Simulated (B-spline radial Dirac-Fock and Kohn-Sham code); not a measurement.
The N-like isoelectronic sequence (7 electrons), Z = 85 to 95

Model: multi-electron Dirac-Fock with separately optimised hole states, Breit and Lamb-shift corrections added in first order. Program: a radial B-spline solver. Binding energies in eV, tabulated ground configurations ([He] 2s2 2p3 throughout). Electron correlation is not included.

| ion | 1s | 2s | outermost level | NIST ionisation energy |
| --- | --- | --- | --- | --- |
| At⁷⁸⁺ | 104982.4 | 25589.5 | 23362.2 (2p) | 22420 ± 120 |
| Rn⁷⁹⁺ | 107848.4 | 26327.6 | 23987.5 (2p) | 22990 ± 140 |
| Fr⁸⁰⁺ | 110773.0 | 27082.0 | 24623.0 (2p) | 23570 ± 150 |
| Ra⁸¹⁺ | 113752.7 | 27852.2 | 25269.0 (2p) | 24160 ± 160 |
| Ac⁸²⁺ | 116792.3 | 28639.2 | 25925.6 (2p) | 24760 ± 170 |
| Th⁸³⁺ | ? | ? | ? | ? |
| Pa⁸⁴⁺ | 123043.5 | 30263.4 | 27271.1 (2p) | 25970 ± 200 |
| U⁸⁵⁺ | 126253.2 | 31100.5 | 27960.3 (2p) | 26590 ± 220 |
| Np⁸⁶⁺ | 129538.2 | 31958.1 | 28660.9 (2p) | 27210 ± 240 |
| Pu⁸⁷⁺ | 132873.2 | 32831.9 | 29372.8 (2p) | 27840 ± 250 |
| Am⁸⁸⁺ | 136281.1 | 33726.1 | 30096.5 (2p) | 28500 ± 300 |

Question: Fill in the row of Th⁸³⁺.

Answer: 1s 119884.1, 2s 29442.0, outermost 26592.9 (2p), NIST 25360 ± 190 eV.

NIST's values are for the lowest levels; a dash marks a value that is missing or belongs to another shell. Their kind here: theoretical. Where a p, d or f shell is open in either ion the computed value averages over both j values and all terms, while the table refers to the lowest levels; that difference holds spin-orbit splitting (largest in heavy or highly charged ions), term energies where several electrons share open shells, and correlation, and it can reach 10 % or more.
